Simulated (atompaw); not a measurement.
**Pseudopotential generation for V (Z = 23): PAW (atompaw), PBE, scalar-relativistic.**

The input file (atompaw 4.2.0.5):

```
V 23
GGA-PBE scalarrelativistic loggrid 1500 logderivrange -3 5 201
4 4 3 0 0 0
4 0 1.75
4 1 0
3 2 3
0 0 0
c
c
c
v
c
c
v
v
2
3.00 2.95 2.80 2.75
y
-0.15
n
y
0.55
n
y
1.35
n
custom rrkj gramschmidtortho besselshape
3 0 troulliermartins
3.00
3.00
3.00
3.00
2.10
2.10
PWSCFOUT
UPFDX 0.0125d0 UPFXMIN -7.d0 UPFZMESH 23.d0
END
```

Command:

```bash
atompaw < V.input > V.log
```

The program printed (summary file):

```
Completed calculations for V (AE)

 Exchange-correlation type: GGA, Perdew-Burke-Ernzerhof

 Radial integration grid is logarithmic
 r0 =   3.5730895E-04 h =   8.2181060E-03   n =      1500 rmax =   8.0000000E+01

 Scalar relativistic calculation

 AEatom converged in  30 iterations
   nz     =  23.00
   delta  =       4.330575398453E-16

 All Electron Orbital energies:
  n  l      occupancy      energy
  1  0      2.0000000E+00 -3.9442658E+02
  2  0      2.0000000E+00 -4.4421104E+01
  3  0      2.0000000E+00 -5.2915613E+00
  4  0      1.7500000E+00 -4.5383175E-01
  2  1      6.0000000E+00 -3.7109534E+01
  3  1      6.0000000E+00 -3.3665752E+00
  4  1      0.0000000E+00 -1.9818854E-01
  3  2      3.0000000E+00 -5.0734684E-01

 Total energy
   Total                    :    -1897.91064097080539

 ---
 Completed calculations for V (SC)

 Exchange-correlation type: GGA, Perdew-Burke-Ernzerhof

 Radial integration grid is logarithmic
 r0 =   3.5730895E-04 h =   8.2181060E-03   n =      1500 rmax =   8.0000000E+01

 Scalar relativistic calculation

 SCatom converged in   1 iterations
   nz     =  23.00
   delta  =       7.635867071914E-17

 Valence Electron Orbital energies:
  n  l      occupancy      energy
   4  0      1.7500000E+00 -4.5383175E-01
   4  1      0.0000000E+00 -1.9818854E-01
   3  2      3.0000000E+00 -5.0734684E-01

 Total energy
   Total                    :    -1897.91064097152594
   Valence                  :      -96.90931083425917

 PAW parameters:
       lmax =            2
         rc =    3.0128553059558079
        irc =         1101
   rc_shape =    2.9637342923873402
    rc_vloc =    2.8211238361903268
    rc_core =    2.7524126374143512
   Vloc: Norm-conserving Troullier-Martins with l= 3;e=   0.0000E+00
   Projector type: RRKJ pseudization + Gram-Schmidt ortho.
   Bessel compensation charge shape zeroed at   2.9637E+00

 Number of basis functions     6
 No.   n  nodes  l      Energy         Cp coeff         Occ
  1    4    3    0   -0.4538318E+00  0.1000000E+01  0.1750000E+01
  2  999    4    0   -0.1500000E+00  0.1734075E-02  0.0000000E+00
  3    4    2    1   -0.1981885E+00  0.1000000E+01  0.0000000E+00
  4  999    3    1    0.5500000E+00  0.1526903E-01  0.0000000E+00
  5    3    0    2   -0.5073468E+00  0.1000000E+01  0.3000000E+01
  6  999    1    2    0.1350000E+01  0.1850641E+01  0.0000000E+00

 Eigenvalues of overlap operator (in the basis of projectors):
    1        1.09490200E-01
    2        2.17900448E-01
    3        1.28099337E+00
    4        2.74112731E+00
    5        6.91161331E+00
    6        5.18291302E+02

 Orbital leakage outside PAW augmentation regions
   orb  is_core?  %out_of_sphere
   1 0    T           0.00
   2 0    T           0.00
   3 0    T           0.01
   4 0    F          52.85
   2 1    T           0.00
   3 1    T           0.09
   4 1    F          77.65
   3 2    F           5.46

 Summary of PAW energies
   Total valence energy     :    -96.90931296999308
   Smooth energy            :      4.73888651489348
   One center               :   -101.64819948488656
   Smooth kinetic           :      6.08055247259139
   Vloc energy              :     -1.33299417967532
   Smooth exch-corr         :     -1.98735560415754
   One-center xc            :    -88.15507798725483
```

The run took about 6.8 s on one core of a shared server CPU.
